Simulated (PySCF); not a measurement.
A structure optimised at PBE-D3(BJ)/def2-SVP, used in a PySCF frequency run:

```xyz
11

Sb    -1.1230    -0.4462     0.0000
C     -1.6170     0.9818     1.5972
H     -1.2496     0.5893     2.5639
H     -2.7187     1.0956     1.6397
H     -1.1524     1.9655     1.3955
C     -1.6170     0.9818    -1.5972
H     -1.2496     0.5893    -2.5639
H     -1.1524     1.9655    -1.3955
H     -2.7187     1.0956    -1.6397
Te     1.6333     0.1003     0.0000
H      1.9857    -1.5440     0.0000
```
Charge 0, spin multiplicity 1.

Question: Write its SMILES, formula and point group.

Answer: [CH3][Sb]([CH3])[TeH], C₂H₇SbTe, Cs

Question: What are its rotational constants (standard atomic weights)?

Answer: 3.5182, 0.78872, 0.76012 GHz
